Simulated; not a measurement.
The numbers below are computed, except where a source is named.
Fractional charge and spin in the 7s shell of uranium: the spin-up occupation runs from 0 to 1 and the spin-down occupation from 0 to 1; the fullest corner is U, [Rn] 5f(up 1.5, down 1.5) 6d(up 0.5, down 0.5) 7s(up 1, down 1). Level of theory: scalar-relativistic Kohn-Sham, r2SCAN, spin-polarised, spherical densities, finite nucleus; meta-GGA in the generalised Kohn-Sham scheme; Fermi nuclear charge, rms radius of each element as measured or else 0.836 A^(1/3) + 0.57 fm (a radial shooting solver on a logarithmic mesh with Libxc functionals). Energy (eV) minus the two flat planes that join the four corners (they meet along the diagonal where the two added fractions sum to one electron); zero is where a piecewise linear energy would lie.

down \ up       0    0.25     0.5    0.75       1
0           0.000  -0.422  -0.566  -0.426   0.000
0.25       -0.422  -0.472  -0.247   0.255  -0.377
0.5        -0.566  -0.247   0.342  -0.213  -0.502
0.75       -0.426   0.255  -0.213  -0.426  -0.378
1           0.000  -0.377  -0.502  -0.378   0.000

Corners above the fullest one (they belong to U+ and the next ion): (up 1, down 0) 6.344 eV, (up 0, down 1) 6.344 eV, (up 0, down 0) 18.316 eV. With half an added electron in each spin the energy lies 0.342 eV from the planes, and with half an added electron in spin up alone -0.566 eV. The planes are only a guide here: the flat-plane condition holds for ground states with one frontier orbital, while this shell lies below other occupied shells, so the corners above the fullest one are inner-hole states and not the ground states of those ions.

Run times: 15 timed runs behind this needed 0.41 to 10 s of wall time each (median 0.46 s), on one thread (processor not recorded).
